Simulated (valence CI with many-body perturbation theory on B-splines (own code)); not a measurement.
# Fr4+: calculated level list

Level of theory: relativistic CI+MBPT: five valence electrons over a frozen Dirac-Fock core [Xe] 4f14 5d10, radial functions for each j: 11 s, 11 p, 10 d, 8 f, 5 g, 2 h, with the one-electron correlation potential Σ1, the two-electron term Σ2, the three-electron term Σ3, Breit, model QED; selected CI, second order for the rest, scaled by the run's own slope (own B-spline code, finite nucleus).

No measured levels were compared; by estimate levels hold to about 250 cm⁻¹ or 0.2 % of their energy and the worst to 1 %, as in measured heavy ions of charge 2 to 7; those with d or f electrons hold less well. Among the levels kept, up to 2000 cm⁻¹ of a level comes from second order outside the variational space, and about a tenth of that is noise between levels of different J, which matters for small intervals. The list stops below the first excitations out of the core.

Levels 46 to 90 of 140, with energies above the lowest level, (6s^2 6p1/2^2 6p3/2) J=3/2. "Leading %" is the weight of the configuration and term that name the level; weights of strongly mixed levels are sums over their largest components and can fall short. In the jj column 3d3/2^4 stands for four electrons in 3d with j = 3/2. Lifetimes count E1, E2, E3, M1 and M2 decay at the calculated energies, and are blank where another channel may lead or the interval is too uncertain; long ones can be off by a factor of two.

```csv
No.,Configuration,Term,J,E (cm⁻¹),Leading %,Lifetime,g,Leading jj
46,5f6s²6p²,⁴D°,1/2,211840,59,22.6 ns,0.260,5f5/2 6s^2 6p1/2 6p3/2 (88 %)
47,5f6s²6p²,²G°,9/2,213410,49,296 ns,1.031,5f7/2 6s^2 6p1/2 6p3/2 (59 %)
48,5f6s²6p²,²F°,7/2,214420,43,138 ns,1.036,5f5/2 6s^2 6p1/2 6p3/2 (64 %)
49,6s6p⁴,²D,5/2,214530,38,60.2 ps,1.270,6s 6p1/2 6p3/2^3 (34 %)
50,6s²6p²7s,²D,3/2,216060,28,66.0 ps,0.958,6s^2 6p1/2 6p3/2 7s (52 %)
51,5f6s²6p²,²F°,5/2,216970,62,44.6 ns,0.950,5f7/2 6s^2 6p1/2 6p3/2 (90 %)
52,5f6s²6p²,²D°,3/2,217280,54,1.70 ns,1.004,5f7/2 6s^2 6p1/2 6p3/2 (58 %)
53,6s6p⁴,²P,3/2,224410,49,52.7 ps,1.217,6s 6p1/2 6p3/2^3 (56 %)
54,6s²6p²6d,²P,1/2,226870,28,51.1 ps,1.227,6s 6p1/2 6p3/2^3 (32 %)
55,6s²6p²6d,²F,7/2,235560,46,1.61 ns,1.263,6s^2 6p3/2^2 6d5/2 (94 %)
56,6s²6p²6d,⁴F,9/2,237440,48,1.84 μs,1.225,6s^2 6p3/2^2 6d5/2 (93 %)
57,6s²6p²6d,²P,1/2,237690,49,498 ps,1.224,6s^2 6p3/2^2 6d5/2 (74 %)
58,6s²6p²7p,⁴P°,1/2,238900,33,763 ps,1.595,6s^2 6p1/2 6p3/2 7p1/2 (93 %)
59,6s²6p²7p,⁴D°,3/2,240880,54,786 ps,1.161,6s^2 6p1/2 6p3/2 7p1/2 (94 %)
60,6s²6p²6d,²D,5/2,242960,22,38.3 ps,1.191,6s^2 6p3/2^2 6d3/2 (72 %)
61,6s²6p²6d,²F,7/2,244090,58,46.3 ps,1.088,6s^2 6p3/2^2 6d3/2 (86 %)
62,6s²6p²6d,⁴P,3/2,244210,24,37.2 ps,1.226,6s^2 6p3/2^2 6d3/2 (71 %)
63,6s²6p²6d,⁴P,1/2,244680,33,33.5 ps,1.656,6s^2 6p3/2^2 6d3/2 (69 %)
64,6s²6p²7p,²F°,5/2,245290,37,775 ps,1.124,6s^2 6p1/2 6p3/2 7p1/2 (93 %)
65,5f6s²6p²,⁴F°,9/2,246330,44,154 ns,1.216,5f7/2 6s^2 6p3/2^2 (94 %)
66,5f6s²6p²,²F°,5/2,247710,39,27.2 ns,0.995,5f5/2 6s^2 6p3/2^2 (95 %)
67,5f6s²6p²,²F°,7/2,247720,30,35.4 ns,1.174,5f5/2 6s^2 6p3/2^2 (57 %)
68,5f6s²6p²,²H°,11/2,249180,51,190 ns,1.176,5f7/2 6s^2 6p3/2^2 (91 %)
69,6s²6p²7p,⁴S°,3/2,249260,24,896 ps,1.256,6s^2 6p1/2 6p3/2 7p1/2 (66 %)
70,5f6s²6p²,²D°,3/2,249410,50,3.77 ns,0.893,5f5/2 6s^2 6p3/2^2 (55 %)
71,6s²6p²6d,²P,3/2,251650,24,69.6 ps,1.107,6s^2 6p3/2^2 6d5/2 (34 %)
72,6s²6p²6d,²D,5/2,251790,31,326 ps,1.321,6s^2 6p3/2^2 6d5/2 (48 %)
73,6s²6p²7p,⁴D°,5/2,253100,51,494 ps,1.398,6s^2 6p1/2 6p3/2 7p3/2 (91 %)
74,6s²6p²7p,⁴P°,1/2,254080,31,742 ps,1.340,6s^2 6p1/2 6p3/2 7p3/2 (64 %)
75,5f6s²6p²,²G°,9/2,254290,47,103 ns,1.045,5f5/2 6s^2 6p3/2^2 (91 %)
76,6s²6p²7p,²D°,3/2,255280,32,701 ps,1.277,6s^2 6p1/2 6p3/2 7p3/2 (64 %)
77,5f6s²6p²,²P°,1/2,256790,39,1.30 ns,0.915,5f5/2 6s^2 6p3/2^2 (58 %)
78,6s²6p²7p,²F°,7/2,257980,43,600 ps,1.229,6s^2 6p1/2 6p3/2 7p3/2 (76 %)
79,6s²6p²6d,²D,5/2,258320,33,403 ps,1.305,6s^2 6p3/2^2 7s (47 %)
80,5f6s²6p²,²P°,3/2,258320,29,1.16 ns,1.279,6s^2 6p1/2 6p3/2 7p3/2 (39 %)
81,5f6s²6p²,²D°,5/2,258480,40,2.11 ns,1.156,5f7/2 6s^2 6p3/2^2 (59 %)
82,6s²6p²6d,²D,3/2,259660,62,67.8 ps,0.891,6s^2 6p3/2^2 6d3/2 (67 %)
83,6s²6p²7p,²P°,3/2,260470,44,585 ps,1.262,6s^2 6p1/2 6p3/2 7p3/2 (76 %)
84,6s²6p²7p,²D°,5/2,262650,43,549 ps,1.171,6s^2 6p1/2 6p3/2 7p3/2 (72 %)
85,6s²6p²7d,⁴F,3/2,262740,36,349 ps,0.788,6s^2 6p1/2^2 7d3/2 (93 %)
86,5f6s²6p²,²F°,7/2,263020,41,2.08 ns,1.101,5f7/2 6s^2 6p3/2^2 (49 %)
87,6s²6p²8s,⁴P,1/2,264370,51,184 ps,2.023,6s^2 6p1/2^2 8s (96 %)
88,6s²6p²6d,²D,5/2,264490,51,37.3 ps,1.149,6s^2 6p3/2^2 6d5/2 (77 %)
89,6s²6p²7s,²P,3/2,264990,23,35.8 ps,1.155,6s^2 6p3/2^2 6d5/2 (44 %)
90,6s²6p²7d,²D,5/2,265820,27,271 ps,1.203,6s^2 6p1/2^2 7d5/2 (94 %)
```

Where two levels of one J and parity lie close, their mixing, g and order are uncertain.

Timing: the calculation behind this took 12 min of wall time on one thread of Intel Xeon at 2.3 GHz. The host was shared with other jobs, which can slow a run.
